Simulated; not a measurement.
`C[NH][GeH]([OH])[Cl]` + `CC(C)CCl` → `[OH][GeH]([Cl])[CH2]Cl` + `CNC(C)C`  (formal exchange of groups at a Ge–N bond)

Program: an electronic-structure code. Geometries: PBE0-D4/def2-TZVP. ΔE: electronic, gas phase. CCSD(T)/CBS adds triple-zeta CCSD(T) − MP2 to the extrapolated MP2 energy (def2 sets, frozen cores). Functionals use def2-TZVPP. B3LYP here is the variant with VWN-RPA as its local correlation; programs differ in this. For Ge outer-core shells are correlated without core-valence functions, which leaves a few kJ/mol of doubt a bond. Scalar relativity is left out up to krypton. One conformer a species, not always the lowest.

`C[NH][GeH]([OH])[Cl]`:

```xyz
11

C    -1.473    0.255   -0.347
N    -0.422    0.432    0.641
Ge    1.171   -0.407    0.435
O     1.929    0.217   -1.034
Cl    0.991   -2.508    0.006
H    -1.995   -0.706   -0.267
H    -1.044    0.313   -1.350
H    -2.210    1.057   -0.260
H    -0.772    0.414    1.588
H     2.024   -0.235    1.696
H     1.800    1.167   -1.108
```

`CC(C)CCl`:

Cartesian coordinates in Å:
```
C 1.016 0.890 0.609
C -0.178 0.319 -0.147
C 0.271 -0.546 -1.313
C -1.048 -0.447 0.831
Cl -2.586 -0.998 0.107
H 1.629 0.089 1.033
H 0.702 1.543 1.427
H 1.652 1.472 -0.061
H -0.775 1.152 -0.535
H 0.874 0.034 -2.015
H 0.883 -1.382 -0.959
H -0.582 -0.957 -1.855
H -1.320 0.173 1.685
H -0.538 -1.342 1.194
```

`[OH][GeH]([Cl])[CH2]Cl`:

Z-matrix (Å, degrees):
```
Ge
Cl 1 2.161
C 1 1.956 2 104.8
O 1 1.762 2 108.6 3 120.1
H 1 1.526 2 110.1 3 -123.9
Cl 3 1.776 1 109.8 2 -175.3
H 3 1.089 1 110.6 2 64.9
H 3 1.089 1 110.3 2 -55.7
H 4 0.960 1 113.5 2 -51.4
```

`CNC(C)C`:

```xyz
16

C     2.019    0.198    0.298
N     0.786    0.748   -0.217
C    -0.432    0.127    0.279
C    -1.623    0.927   -0.219
C    -0.583   -1.350   -0.074
H     2.863    0.768   -0.097
H     2.034    0.307    1.387
H     2.194   -0.864    0.069
H     0.788    0.729   -1.230
H    -0.393    0.214    1.373
H    -2.559    0.534    0.184
H    -1.687    0.877   -1.311
H    -1.527    1.975    0.066
H    -1.497   -1.765    0.358
H     0.255   -1.945    0.294
H    -0.639   -1.479   -1.161
```

| level | ΔE (kcal/mol) | difference from CCSD(T)/CBS |
| --- | --- | --- |
| PBE-D4 | 13.6 | -2.2 |
| r2SCAN-D4 | 15.1 | -0.7 |
| PBE | 13.4 | -2.4 |
| r2SCAN | 15.0 | -0.8 |
| PBE0 | 14.2 | -1.6 |
| B3LYP | 14.2 | -1.6 |
| SCS-MP2/def2-TZVPP | 16.5 | 0.7 |
| CCSD/def2-TZVPP | 15.8 | 0.0 |
| CCSD(T)/def2-TZVPP | 15.8 | 0.0 |
| CCSD/CBS(def2) | 15.8 | 0.0 |
| CCSD(T)/CBS | 15.8 | 0 |

Largest T1 diagnostic among the species: 0.011.

From PBE to PBE0 (25 % exact exchange), in def2-TZVPP and without D4, ΔE moves by +0.8 kcal/mol.

CCSD(T)/CBS has its own doubt, a few kJ/mol and more with outer-core shells, so smaller differences from it don't rank the levels.

Wall times of runs on species here (9 to 16 atoms): PBE-D4/def2-TZVPP single point (4 runs), 2.9 to 4.7 s each on 2 to 4 threads; PBE0-D4/def2-TZVPP single point (4 runs), 3.4 to 6.5 s each on 2 to 4 threads; r2SCAN-D4/def2-TZVPP single point (4 runs), 4.7 to 8.5 s each on 2 to 4 threads; PBE0-D4/def2-TZVP relaxation (4 runs), 16 to 50 s each on 2 to 4 threads, plus one NVIDIA H100 GPU for one of the runs; PBE0-D4/def2-TZVP vibrational analysis (2 runs), 3.5 to 5 min each on 4 threads; CCSD(T)/def2-TZVPP single point (4 runs), 11 s to 9.6 min each on 2 to 4 threads, plus one NVIDIA H100 GPU for one of the runs. They ran on various AMD EPYC, Arm Neoverse and Intel Xeon processors (where recorded). Some hosts and some GPUs were shared with other jobs. The program was a development build.
